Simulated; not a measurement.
## Reading a saddle point

A first-order saddle point of Si$_{2}$H$_{6}$OF$_{4}$, singlet, PBE0-D4/def2-TZVP, with one imaginary mode of 613i cm⁻¹:

| atom | x (Å) | y (Å) | z (Å) |
| --- | --- | --- | --- |
| Si1 | -1.2011 | -0.0881 | 0.3651 |
| Si2 | 0.3806 | 0.0864 | -1.5772 |
| F3 | -2.5265 | -0.9616 | 0.3040 |
| F4 | -1.8082 | 1.1593 | -0.4940 |
| F5 | -0.9958 | 0.7254 | 1.7452 |
| H6 | 1.1157 | -0.7291 | 1.4728 |
| F7 | -0.3096 | -1.4237 | 0.9459 |
| H8 | 0.9710 | 0.2869 | 0.2895 |
| O9 | 1.5992 | 0.1143 | 1.2479 |
| H10 | 1.6682 | -0.6549 | -1.7116 |
| H11 | -0.6538 | -0.7176 | -2.2874 |
| H12 | 0.4997 | 1.4323 | -2.1817 |
| H13 | 1.2608 | 0.7704 | 1.8814 |

Computed with an electronic-structure code (basis: def2-TZVPP and def2-QZVPP); correlated methods freeze the cores. Extrapolation: Hartree–Fock as exp(−7.88 √X), correlation as X^−2.97.

Question: Which contacts change along the imaginary mode, and what lies on either side? (A judgement: the text doesn't fix the answer.)

Answer: By the calculation: The step is Si₂H₃F₃ ([F][Si]([F])([F])[SiH3]) + H₂O + HF → SiF₄ ([F][Si]([F])([F])[F]) + SiH₄ + H₂O, with the molecules in contact on both sides. Shortening one way: Si1–F7, Si2–H8, H6–O9; lengthening the same way: Si1–Si2, H6–F7, H8–O9.
```json
{"pair": "Si1–F7", "one side (Å)": "2.95", "saddle (Å)": "1.71", "other side (Å)": "1.57"}
{"pair": "Si2–H8", "one side (Å)": "5.26", "saddle (Å)": "1.97", "other side (Å)": "1.49"}
{"pair": "H6–O9", "one side (Å)": "1.57", "saddle (Å)": "1.00", "other side (Å)": "0.96"}
{"pair": "Si1–Si2", "one side (Å)": "2.33", "saddle (Å)": "2.51", "other side (Å)": "4.47"}
{"pair": "H6–F7", "one side (Å)": "0.96", "saddle (Å)": "1.67", "other side (Å)": "3.24"}
{"pair": "H8–O9", "one side (Å)": "0.96", "saddle (Å)": "1.16", "other side (Å)": "3.01"}
```

Question: Which side is lower, and how far does the saddle lie above each? (Judge from chemistry; the value comes from the calculation.)

Answer: The calculation gives: The side with Si1–F7, Si2–H8, H6–O9 short is lower by 113.9 kJ/mol; the saddle lies 280.6 kJ/mol above it and 166.6 kJ/mol above the other (CCSD(T) at an estimated basis limit (MP2 extrapolated from triple and quadruple zeta, plus CCSD(T) − MP2 in triple zeta); electronic energies).

No T1 diagnostic of these runs exceeds 0.013.

Labels in which every atom is bracketed show which atoms are joined, not bond orders.

For scale, one of the runs: CCSD(T)/def2-TZVPP, 323 basis functions, launched by `dft run in.yaml --threads 4 --pin off --events-out ev --progress --plain --max-ram 66560MiB --backend cuda --devices 0, --max-vram 37GiB`. Time: 16 s of wall clock on 4 CPU threads of an AMD EPYC 7R13 and a share of one NVIDIA H100; the host was shared. Peak host memory: 0.84 GiB.
